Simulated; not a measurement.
Results of a calculation; reference values are marked as such.
All-electron atom: Fr46+ in [Kr] 4d5.

Code: a radial shooting solver on a logarithmic mesh with Libxc functionals. Model: non-relativistic Kohn-Sham, LDA (Slater exchange, Perdew-Wang correlation), spin-unpolarised, spherical densities, point nucleus; relativity is left out, which matters for an element this heavy.

Energy parts (eV):
part                       energy
total                  -572467.41
kinetic                 572360.12
electron-nucleus      -1261191.11
Hartree                 124457.15
exchange-correlation     -8093.57

Orbitals (lengths in bohr, moments of r in powers of bohr; r(max) is where P^2 peaks; r(90%) holds 90 % of the orbital's charge):
orbital,occ.,eigenvalue (eV),r(90%),<r>,r(max)
1s,2,-91545.57,0.0309,0.01740,0.01155
2s,2,-17488.87,0.112,0.07293,0.06259
2p,6,-16965.07,0.0992,0.06154,0.04845
3s,2,-5882.903,0.262,0.1802,0.1688
3p,6,-5636.713,0.253,0.1710,0.1583
3d,10,-5181.601,0.228,0.1484,0.1235
4s,2,-2741.126,0.502,0.3563,0.3515
4p,6,-2629.661,0.501,0.3519,0.3462
4d,5,-2430.145,0.492,0.3390,0.3286
5s,0,-1580.875,0.833,0.6028,0.6220
5p,0,-1526.258,0.840,0.6043,0.6238

The highest occupied level is 4d at -2430.1 eV. The density falls to 0.001 e/bohr^3 at r = 0.94 bohr.

Timing: the calculation behind this took 0.12 s of wall time on one thread (processor not recorded).
